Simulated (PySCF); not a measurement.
Two-component Hartree-Fock for Rf⁸⁷⁺ (rutherfordium, charge +87)

Start: [Ne] 3s2 3p5; 3p1/2 filled at m_j = +1/2; 3p3/2 filled at m_j = -3/2, -1/2, +1/2, +3/2. Calculated with PySCF 2.14 in an uncontracted even-tempered set (17 s from 39 bohr⁻², ratio 2.4; 15 p from 51 bohr⁻², ratio 2.4; 4 d from 170 bohr⁻², ratio 2.6; 4 f from 260 bohr⁻², ratio 2.6): generalised Hartree-Fock with the X2C-1e Hamiltonian and a Gaussian nucleus; one run each with spin-orbit coupling (SO) screened by Boettger's factors, then bare. This is a chosen level, not necessarily the ground level.

```csv
spinor shell,electrons,"ε, screened SO (eV)","ε, bare SO (eV)",weight of nominal j (bare SO),"rms radius, bare SO (bohr)"
1s1/2,2,-166408.4,-166401.6,1.000,0.0125
2s1/2,2,-39495.8,-39494.2,1.000,0.0503
2p1/2,2,-38566.9,-38728.8,1.000,0.0414
2p3/2,4,-31286.9,-31256.2,1.000,0.0525
3s1/2,2,-15549.6,-15549.2,1.000,0.124
3p1/2,1,-15203.3,-15245.4,1.000,0.116
3p3/2,4,-13217.4,-13208.8,1.000,0.134
```

```json
{"quantity": "E (hartree)", "screened SO": "-28175.07566", "bare SO": "-28183.01421"}
{"quantity": "M_J", "screened SO": "1/2", "bare SO": "1/2"}
{"quantity": "⟨J²⟩", "screened SO": "0.750", "bare SO": "0.750"}
{"quantity": "⟨L²⟩", "screened SO": "2.208", "bare SO": "2.218"}
{"quantity": "⟨S²⟩", "screened SO": "0.957", "bare SO": "0.967"}
```

Each row is a mean over spinors that exchange with the open shell spreads, by up to 41.272 eV (2p1/2).

Breit and QED terms are absent; they matter most for the inner s and p1/2 levels.

Densities and radii are taken from the X2C orbitals without a picture-change correction, which distorts them close to the nucleus.
